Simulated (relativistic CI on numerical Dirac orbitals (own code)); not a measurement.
## Slater and spin-orbit integrals, Po V

Computed by Dirac-Coulomb-Breit CI, separate exchange-only KLI orbitals for each configuration, model QED (radiative potential, 1s self-energy scaled to tabulated hydrogen-like ionisation energies), valence Slater integrals scaled by 0.85, P86 correlation energy added to each configuration (own radial code, finite nucleus).

Slater integrals F^k, G^k are unscaled and averaged over j, outside the closed core [Xe] 4f14; ζ comes from projecting the Hamiltonian with its Breit term on Σ l·s of the shell.

- 5d10.6s.6p: G^1(6s,6p) = 59654, ζ(6p) = 20936 cm⁻¹; <r>(6s) = 1.889, <r^2>(6s) = 3.977, <r>(6p) = 2.27, <r^2>(6p) = 5.754 (bohr units).
- 5d10.6s.6d: G^2(6s,6d) = 17600, ζ(6d) = 1377.2 cm⁻¹; <r>(6s) = 1.871, <r^2>(6s) = 3.904, <r>(6d) = 3.135, <r^2>(6d) = 10.95 (bohr units).
- 5d10.6s.6f: G^3(6s,6f) = 7637.8, ζ(6f) = 22.136 cm⁻¹; <r>(6s) = 1.861, <r^2>(6s) = 3.861, <r>(6f) = 5.197, <r^2>(6f) = 31.49 (bohr units).

In this model ζ of a weakly bound d, f or g electron outside closed shells comes out too small, for d by up to a factor of two or three and at times with the wrong sign; that of an outer p electron is too small as well.

Averages of the first 10 configurations, taken without configuration mixing, which lowers the lowest level and can move excited configurations by several eV; other configurations of the list can lie among them:

| Configuration | Parity | States | Average energy above the lowest level (eV) |
| --- | --- | --- | --- |
| 5d10.6s2 | even | 1 | 0.5 |
| 5d10.6s.6p | odd | 12 | 13.3 |
| 5d10.6s.6d | even | 20 | 29.3 |
| 5d10.6s.6f | odd | 28 | 42.1 |
| 5d10.6s.7s | even | 4 | 30.2 |
| 5d10.6s.5f | odd | 28 | 32.8 |
| 5d10.6p.6d | odd | 60 | 43.8 |
| 5d9.6s2.5f | odd | 140 | 56.7 |
| 5d10.6s.7p | odd | 12 | 35.0 |
| 5d9.6s2.6p | odd | 60 | 36.2 |

Time and hardware: the run behind this took 2.3 s of wall time on one thread of Arm Neoverse V2. The host was shared with other jobs, which can slow a run.
